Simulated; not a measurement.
Results of a calculation; reference values are marked as such.
Q: Numerical settings for neutral oganesson, [Rn] 5f14 6d10 7s2 7p6. Level of theory: scalar-relativistic Kohn-Sham, PBE, spin-unpolarised, spherical densities, finite nucleus; Fermi nuclear charge, rms radius 6.14 fm (estimated from 0.836 A^(1/3) + 0.57 fm) (a radial shooting solver on a logarithmic mesh with Libxc functionals). The defaults (mesh step 0.008 in ln r, mesh end at 40 bohr or more with all orbitals vanishing there, Anderson mixing 0.5 over 9 steps, residual threshold near 1e-9 with the energy settled to 1e-9 hartree or 1e-11 of itself, here a cap of 77 iterations) give E = -54157.153 hartree and 7p at -7.114 eV in 14 iterations. Run on one thread of a shared host, so times are rough (Intel(R) Xeon(R) 6975P-C): 0.14 s of CPU time, 0.14 s wall, 14 iterations on 2440 mesh points. One setting is changed at a time: mesh step in ln r 0.08; mesh step in ln r 0.2; mesh step in ln r 0.12; mesh end (bohr) 20; mesh end (bohr) 1; residual threshold 0.01; residual threshold 0.1; mixing 0.2; linear mixing, mixing 1; linear mixing, mixing 0.05; mixing history 2; iteration cap 3. Which runs fail to converge, and which converge to a wrong energy?

A: Not converged within the cap: mesh step in ln r 0.08; mesh step in ln r 0.2; mesh step in ln r 0.12; linear mixing, mixing 1; linear mixing, mixing 0.05; iteration cap 3. Settled on a wrong energy, with an occupied level pushed above zero by the early mesh end: mesh end (bohr) 1 (+712 hartree). Apart from these: no run marked as converged misses the energy by more than 1 mhartree.
